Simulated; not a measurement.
All-electron atom: neutral copernicium in [Rn] 5f14 6d10 7s2 (a chosen configuration; the ground configuration is not known).

Calculated with a radial shooting solver on a logarithmic mesh with Libxc functionals: Dirac Kohn-Sham, LDA (Slater exchange, Perdew-Wang correlation), spin-unpolarised, spherical densities, finite nucleus; Fermi nuclear charge, rms radius 6.07 fm (estimated from 0.836 A^(1/3) + 0.57 fm).

Energy parts (hartree):
| part | energy |
|---|---|
| total | -47333.1894 |
| kinetic | 67507.7240 |
| electron-nucleus | -131065.2330 |
| Hartree | 16904.5819 |
| exchange-correlation | -680.2623 |

Orbitals (lengths in bohr, moments of r in powers of bohr; r(90%) holds 90 % of the orbital's charge):
orbital  occ.  eigenvalue (hartree)       <r>  r(90%)       <r^4>      <r^2>
1s1/2       2             -7026.445  0.009833  0.0188   6.268e-08  0.0001412
2s1/2       2             -1427.218   0.04030  0.0652   7.507e-06   0.002003
2p1/2       2             -1392.321   0.03123  0.0549   3.891e-06   0.001286
2p3/2       4             -994.3794   0.04462  0.0728  0.00001173   0.002434
3s1/2       2             -381.9949    0.1068   0.159   0.0002709    0.01325
3p1/2       2             -364.4618   0.09865   0.151   0.0002174    0.01154
3p3/2       4             -268.3184    0.1225   0.184   0.0004811    0.01751
3d3/2       4             -240.2720    0.1044   0.163   0.0002892    0.01281
3d5/2       6             -223.8244    0.1109   0.171   0.0003534    0.01432
4s1/2       2             -108.7767    0.2294   0.329    0.005096    0.05966
4p1/2       2             -100.1187    0.2246   0.327    0.004887    0.05773
4p3/2       4             -72.74389    0.2683   0.387    0.009679    0.08186
4d3/2       4             -59.12603    0.2596   0.383    0.009159    0.07766
4d5/2       6             -54.70225    0.2712   0.399     0.01079    0.08451
4f5/2       6             -36.81503    0.2504   0.381    0.008827    0.07236
4f7/2       8             -35.51403    0.2558   0.388    0.009524    0.07536
5s1/2       2             -28.02884    0.4537   0.639     0.07380     0.2305
5p1/2       2             -24.14061    0.4606   0.654     0.08030     0.2387
5p3/2       4             -16.27792    0.5467   0.774      0.1586     0.3356
5d3/2       4             -10.58228    0.5783   0.834      0.2105     0.3791
5d5/2       6              -9.47007    0.6042   0.871      0.2507     0.4136
5f5/2       6              -2.76602    0.7033    1.06      0.5551     0.5755
5f7/2       8              -2.53340    0.7204    1.09      0.6151     0.6043
6s1/2       2              -4.95736    0.9304    1.31       1.305     0.9647
6p1/2       2              -3.55859    0.9930    1.41       1.750      1.104
6p3/2       4              -1.93901     1.231    1.76       4.258      1.702
6d3/2       4              -0.38286     1.665    2.53       18.86      3.237
6d5/2       6              -0.26512     1.826    2.82       29.41      3.939
7s1/2       2              -0.35252     2.460    3.62       75.29      6.879

The highest occupied level is 6d5/2 at -7.214 eV. Summed over all electrons, <r^2> = 78.54 bohr^2, which gives a Langevin (diamagnetic) susceptibility term of -62.2 x 10^-6 cm^3/mol.

Timing: the run behind this took 0.24 s of wall time on one thread (processor not recorded).
